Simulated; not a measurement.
## Molecular dynamics of Rb16HO

The input (input.yaml):

```yaml
accuracy: low
crystal:
  lattice:
    - [11.18, 0.0, 0.0]
    - [0.0, 11.18, 0.0]
    - [0.0, 0.0, 21.385]
  atoms:
    - { symbol: Rb, position: [0.25, 0.25, 0.0467617] }
    - { symbol: Rb, position: [0.75, 0.25, 0.0467617] }
    - { symbol: Rb, position: [0.25, 0.75, 0.0467617] }
    - { symbol: Rb, position: [0.75, 0.75, 0.0467617] }
    - { symbol: Rb, position: [0.0, 0.0, 0.1774608] }
    - { symbol: Rb, position: [0.5, 0.0, 0.1774608] }
    - { symbol: Rb, position: [0.0, 0.5, 0.1774608] }
    - { symbol: Rb, position: [0.5, 0.5, 0.1774608] }
    - { symbol: Rb, position: [0.25, 0.25, 0.3081599] }
    - { symbol: Rb, position: [0.75, 0.25, 0.3081599] }
    - { symbol: Rb, position: [0.25, 0.75, 0.3081599] }
    - { symbol: Rb, position: [0.75, 0.75, 0.3081599] }
    - { symbol: Rb, position: [0.0, 0.0, 0.438859] }
    - { symbol: Rb, position: [0.5, 0.0, 0.438859] }
    - { symbol: Rb, position: [0.0, 0.5, 0.438859] }
    - { symbol: Rb, position: [0.5, 0.5, 0.438859] }
    - { symbol: O, position: [0.3311025, 0.8373733, 0.6092602] }
    - { symbol: H, position: [0.3192906, 0.8614674, 0.6527487] }
basis:
  ecutwfc: 420.0
kpoints:
  mp_grid: { grid: [2, 2, 1] }
hamiltonian:
  xc: lda
scf:
  occupations: { method: fermi_dirac, width: 0.1 }
  lower_state_search: "off"
md:
  timestep: 0.5
  n_steps: 270
  ensemble: nve
  initial_velocities: zero
  seed: 514663
  initial_site_velocities:
    - { site: 16, velocity: [0.009683, 0.0, -0.01154] }
    - { site: 17, velocity: [0.009683, 0.0, -0.01154] }
  constraints: [{ sites: [0, 1, 2, 3] }]
```

Launched with:

```bash
$ dft run input.yaml --threads 4 --pin off --max-ram 10240MiB --backend cpu --events-out ev --progress --plain --runs-dir out
```

It starts from an unrelaxed structure (largest force component 0.22 eV/Å).

Output, in part (step lines):

```
md step     0: t =     0.00 fs  T =   110.5 K  F+E_penalty+E_count = -51299.29330839 eV  E_kin = 0.200001 eV  conserved = -51299.09330731 eV  (17 SCF iters)
md step     1: t =     0.50 fs  T =   112.0 K  F+E_penalty+E_count = -51299.29601731 eV  E_kin = 0.202709 eV  conserved = -51299.09330872 eV  (6 SCF iters)
md step     2: t =     1.00 fs  T =   113.6 K  F+E_penalty+E_count = -51299.29884892 eV  E_kin = 0.205537 eV  conserved = -51299.09331241 eV  (6 SCF iters)
md step     3: t =     1.50 fs  T =   115.2 K  F+E_penalty+E_count = -51299.30174397 eV  E_kin = 0.208427 eV  conserved = -51299.09331671 eV  (6 SCF iters)
md step     4: t =     2.00 fs  T =   116.8 K  F+E_penalty+E_count = -51299.30463371 eV  E_kin = 0.211314 eV  conserved = -51299.09331957 eV  (6 SCF iters)
md step     5: t =     2.50 fs  T =   118.3 K  F+E_penalty+E_count = -51299.30747208 eV  E_kin = 0.214152 eV  conserved = -51299.09331961 eV  (3 SCF iters)
md step     6: t =     3.00 fs  T =   119.9 K  F+E_penalty+E_count = -51299.31025839 eV  E_kin = 0.216942 eV  conserved = -51299.09331662 eV  (3 SCF iters)
md step     7: t =     3.50 fs  T =   121.4 K  F+E_penalty+E_count = -51299.31303914 eV  E_kin = 0.219727 eV  conserved = -51299.09331175 eV  (3 SCF iters)
[... lines left out ...]
md step   269: t =   134.50 fs  T =  1139.7 K  F+E_penalty+E_count = -51301.15581098 eV  E_kin = 2.062455 eV  conserved = -51299.09335617 eV  (3 SCF iters)
md step   270: t =   135.00 fs  T =  1141.9 K  F+E_penalty+E_count = -51301.15981913 eV  E_kin = 2.066462 eV  conserved = -51299.09335681 eV  (7 SCF iters)
```

The steps, from the saved trajectory:

```json
{"time (fs)": "0", "T (K)": "111", "potential energy less start (eV)": "0.000", "conserved less start (meV/atom)": "0.00"}
{"time (fs)": "4.5", "T (K)": "125", "potential energy less start (eV)": "-0.026", "conserved less start (meV/atom)": "0.00"}
{"time (fs)": "9", "T (K)": "141", "potential energy less start (eV)": "-0.055", "conserved less start (meV/atom)": "0.00"}
{"time (fs)": "13.5", "T (K)": "160", "potential energy less start (eV)": "-0.089", "conserved less start (meV/atom)": "0.00"}
{"time (fs)": "18", "T (K)": "182", "potential energy less start (eV)": "-0.129", "conserved less start (meV/atom)": "0.00"}
{"time (fs)": "22.5", "T (K)": "207", "potential energy less start (eV)": "-0.175", "conserved less start (meV/atom)": "0.00"}
{"time (fs)": "27", "T (K)": "237", "potential energy less start (eV)": "-0.229", "conserved less start (meV/atom)": "0.00"}
{"time (fs)": "31.5", "T (K)": "271", "potential energy less start (eV)": "-0.291", "conserved less start (meV/atom)": "0.00"}
{"time (fs)": "36", "T (K)": "311", "potential energy less start (eV)": "-0.363", "conserved less start (meV/atom)": "0.00"}
{"time (fs)": "40.5", "T (K)": "358", "potential energy less start (eV)": "-0.448", "conserved less start (meV/atom)": "0.00"}
{"time (fs)": "45", "T (K)": "412", "potential energy less start (eV)": "-0.545", "conserved less start (meV/atom)": "0.00"}
{"time (fs)": "49.5", "T (K)": "474", "potential energy less start (eV)": "-0.658", "conserved less start (meV/atom)": "0.00"}
{"time (fs)": "54", "T (K)": "546", "potential energy less start (eV)": "-0.788", "conserved less start (meV/atom)": "0.00"}
{"time (fs)": "58.5", "T (K)": "629", "potential energy less start (eV)": "-0.938", "conserved less start (meV/atom)": "0.00"}
{"time (fs)": "63", "T (K)": "723", "potential energy less start (eV)": "-1.108", "conserved less start (meV/atom)": "0.00"}
{"time (fs)": "67.5", "T (K)": "827", "potential energy less start (eV)": "-1.296", "conserved less start (meV/atom)": "0.00"}
{"time (fs)": "72", "T (K)": "930", "potential energy less start (eV)": "-1.483", "conserved less start (meV/atom)": "0.00"}
{"time (fs)": "76.5", "T (K)": "1006", "potential energy less start (eV)": "-1.620", "conserved less start (meV/atom)": "-0.01"}
{"time (fs)": "81", "T (K)": "992", "potential energy less start (eV)": "-1.595", "conserved less start (meV/atom)": "-0.02"}
{"time (fs)": "85.5", "T (K)": "819", "potential energy less start (eV)": "-1.282", "conserved less start (meV/atom)": "-0.02"}
{"time (fs)": "90", "T (K)": "544", "potential energy less start (eV)": "-0.784", "conserved less start (meV/atom)": "0.01"}
{"time (fs)": "94.5", "T (K)": "482", "potential energy less start (eV)": "-0.672", "conserved less start (meV/atom)": "0.02"}
{"time (fs)": "99", "T (K)": "744", "potential energy less start (eV)": "-1.147", "conserved less start (meV/atom)": "-0.01"}
{"time (fs)": "103.5", "T (K)": "1026", "potential energy less start (eV)": "-1.657", "conserved less start (meV/atom)": "-0.02"}
{"time (fs)": "108", "T (K)": "1133", "potential energy less start (eV)": "-1.850", "conserved less start (meV/atom)": "-0.01"}
{"time (fs)": "112.5", "T (K)": "1132", "potential energy less start (eV)": "-1.848", "conserved less start (meV/atom)": "0.00"}
{"time (fs)": "117", "T (K)": "1102", "potential energy less start (eV)": "-1.794", "conserved less start (meV/atom)": "0.00"}
{"time (fs)": "121.5", "T (K)": "1091", "potential energy less start (eV)": "-1.774", "conserved less start (meV/atom)": "0.00"}
{"time (fs)": "126", "T (K)": "1098", "potential energy less start (eV)": "-1.787", "conserved less start (meV/atom)": "0.00"}
{"time (fs)": "130.5", "T (K)": "1121", "potential energy less start (eV)": "-1.829", "conserved less start (meV/atom)": "0.00"}
{"time (fs)": "135", "T (K)": "1142", "potential energy less start (eV)": "-1.867", "conserved less start (meV/atom)": "0.00"}
```

All steps were run. The conserved energy stayed within 0.025 meV per atom of its start (net change -0.0028 meV per atom), so the integration is sound. A run of 0.14 ps of so small a system gives no equilibrium averages. Limits of this set-up: coarse k mesh, slab without dipole correction, odd electron count without spin, a typed lattice constant that wasn't relaxed here, low accuracy level.

Mean squared displacements from the first frame to the last: Rb 0.00 Å², O 9.71 Å², H 17.71 Å².

Last frame:

```xyz
18
Lattice="11.1800 0.0000 0.0000 0.0000 11.1800 0.0000 0.0000 0.0000 21.3850" Properties=species:S:1:pos:R:3
Rb 2.795 2.795 1.000
Rb 8.385 2.795 1.000
Rb 2.795 8.385 1.000
Rb 8.385 8.385 1.000
Rb 0.003 -0.001 3.824
Rb 5.588 -0.003 3.821
Rb 0.001 5.591 3.822
Rb 5.589 5.593 3.823
Rb 2.795 2.799 6.548
Rb 8.383 2.794 6.557
Rb 2.798 8.387 6.554
Rb 8.388 8.385 6.547
Rb 0.060 -0.022 9.369
Rb 5.591 0.161 9.397
Rb 0.006 5.594 9.323
Rb 5.562 5.704 9.403
O 4.813 8.035 10.438
H 4.089 8.495 9.941
```

Time of the run: 39 min on 4 threads of Intel(R) Xeon(R) Platinum 8175M CPU @ 2.50GHz (Skylake/Cascade Lake) (shared host), peak memory 5 GiB.
